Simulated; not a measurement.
One geometry of C10H8O, SMILES `Oc1ccc2ccccc2c1`, several functionals.

```yaml
crystal:
  periodic: [false, false, false]
  atoms:
    - {symbol: O, position_ang: [3.462892, 0.494552, 0.854999]}
    - {symbol: C, position_ang: [2.221390, 0.331652, 0.333222]}
    - {symbol: C, position_ang: [2.001998, 0.389303, -1.058865]}
    - {symbol: C, position_ang: [0.744099, 0.222724, -1.564096]}
    - {symbol: C, position_ang: [-0.356812, -0.009007, -0.713840]}
    - {symbol: C, position_ang: [-1.666380, -0.184484, -1.208980]}
    - {symbol: C, position_ang: [-2.712880, -0.407563, -0.357976]}
    - {symbol: C, position_ang: [-2.489827, -0.464504, 1.031538]}
    - {symbol: C, position_ang: [-1.232333, -0.298339, 1.541779]}
    - {symbol: C, position_ang: [-0.129369, -0.066127, 0.689000]}
    - {symbol: C, position_ang: [1.175610, 0.108333, 1.188674]}
    - {symbol: H, position_ang: [4.090402, 0.641915, 0.142494]}
    - {symbol: H, position_ang: [2.841238, 0.567177, -1.725440]}
    - {symbol: H, position_ang: [0.579966, 0.267779, -2.635468]}
    - {symbol: H, position_ang: [-1.828542, -0.138970, -2.281009]}
    - {symbol: H, position_ang: [-3.715124, -0.541003, -0.747985]}
    - {symbol: H, position_ang: [-3.324715, -0.641801, 1.700061]}
    - {symbol: H, position_ang: [-1.063679, -0.342646, 2.612450]}
    - {symbol: H, position_ang: [1.360464, 0.066810, 2.255842]}
basis:
  gaussian: {orbitals: def2-TZVPP}
hamiltonian: {xc: {name: PBE-QIDH}}
```

```sh
$ dft run in.yaml --threads 4 --pin off --events-out ev --progress --plain --max-ram 41984MiB --backend cuda --devices 0, --max-vram 37GiB
```

Shortened log:

```
Functional definition: PBE-QIDH
2771 factors; integrals over basis functions are off by at most 1.0e-3 eV
mean field evaluation 1: about -12509.2338 eV, gradient 5.5e1 eV
mean field evaluation 2: about -12509.7188 eV, gradient 5.5e1 eV
mean field evaluation 4: about -12516.8913 eV, gradient 7.0e0 eV
mean field evaluation 8: about -12517.0181 eV, gradient 5.1e-1 eV
mean field evaluation 16: about -12517.0188 eV, gradient 7.9e-4 eV
mean field -12517.01882719 eV, -459.9919575590 hartree, gradient 8.4e-6 eV, S^2 0.000000; 0 other end points of the search recorded, 0 dependent functions left out
11 core orbitals not correlated: weight in the atoms' cores, before any rotation towards them, 1.000 or more for the frozen orbitals, at most 0.000 for the correlated occupied ones
reference -12517.01884225 eV, -459.9919581125 hartree; 27, 27 occupied and 415, 415 virtual orbitals, 2771 factors
second order -55.22116716 eV of doubles, -0.00000000 eV of singles
Total energy: -12535.42589797 eV, -460.6684049335 hartree
```

It took 6.5 s on 4 threads of an AMD EPYC 7R13 on a shared host and a share of an NVIDIA H100 80 GB, with 2.4 GiB of host memory at the peak.

Changing it to `hamiltonian: {xc: {name: r2SCANh}, dispersion: d4}` (abridged; 6.5 s):

```
Functional definition: r2SCANh
mean field evaluation 16: about -12544.6438 eV, gradient 1.9e-3 eV
mean field -12544.64375129 eV, -461.0071547949 hartree, gradient 3.7e-5 eV, S^2 0.000000
Total energy: -12544.82237785 eV, -461.0137192000 hartree
```

Changing it to `hamiltonian: {xc: hse06, dispersion: d4}` (abridged; 4.7 s):

```
Functional definition: HSE06
mean field evaluation 16: about -12536.8668 eV, gradient 1.8e-4 eV
mean field -12536.86680690 eV, -460.7213573601 hartree, gradient 2.9e-5 eV, S^2 0.000000
Total energy: -12537.36555160 eV, -460.7396858897 hartree
```

Changing it to `hamiltonian: {xc: {name: B3LYP}, dispersion: d4}` and forces (abridged; 8 s):

```
Functional definition: B3LYP
mean field evaluation 16: about -12552.4119 eV, gradient 6.2e-4 eV
mean field -12552.41186462 eV, -461.2926276944 hartree, gradient 4.7e-5 eV, S^2 0.000000
Total energy: -12553.41834778 eV, -461.3296152684 hartree
Atom 0 force     0.327024     0.045683     0.095902 eV/Å
Atom 1 force    -0.235489    -0.032991    -0.065860 eV/Å
Atom 2 force     0.147792     0.032350    -0.132284 eV/Å
Atom 3 force    -0.024670     0.009011    -0.198178 eV/Å
Atom 4 force    -0.008351     0.004273    -0.090331 eV/Å
Atom 5 force    -0.034304     0.007775    -0.193914 eV/Å
Atom 6 force    -0.193727    -0.026075    -0.071789 eV/Å
Atom 7 force    -0.167259    -0.035201     0.131559 eV/Å
Atom 8 force     0.025815    -0.008638     0.192030 eV/Å
Atom 9 force     0.002817    -0.005612     0.095469 eV/Å
Atom 10 force     0.036795    -0.006258     0.181974 eV/Å
Atom 11 force     0.064205     0.008636     0.023153 eV/Å
Atom 12 force    -0.053068    -0.011746     0.049239 eV/Å
Atom 13 force     0.015397    -0.002464     0.076508 eV/Å
Atom 14 force     0.008013    -0.003832     0.076655 eV/Å
Atom 15 force     0.064989     0.008241     0.028165 eV/Å
Atom 16 force     0.053067     0.011581    -0.046538 eV/Å
Atom 17 force    -0.015653     0.002340    -0.075033 eV/Å
Atom 18 force    -0.013390     0.002926    -0.076728 eV/Å
Dipole moment:     0.141728     0.041643    -0.286161 e Å
```

With the line `hamiltonian: {xc: {name: wB97X-V}}` (abridged; 6.5 s):

```
Functional definition: wB97X-V
mean field evaluation 16: about -12548.4895 eV, gradient 8.2e-4 eV
mean field -12548.48953372 eV, -461.1484846924 hartree, gradient 7.2e-5 eV, S^2 0.000000
Total energy: -12548.48953131 eV, -461.1484846040 hartree
```

The same input with `hamiltonian: {xc: lda}` (abridged; 5 s):

```
Functional definition: SPW92
mean field evaluation 16: about -12441.5950 eV, gradient 2.4e-3 eV
mean field -12441.59496818 eV, -457.2201818646 hartree, gradient 7.8e-5 eV, S^2 0.000000
Total energy: -12441.59501595 eV, -457.2201836203 hartree
```

HSE06 is the plane-wave form, built on full-range PBE exchange.

B3LYP takes the VWN-RPA correlation (the form of Gaussian; ORCA's B3LYP/G).
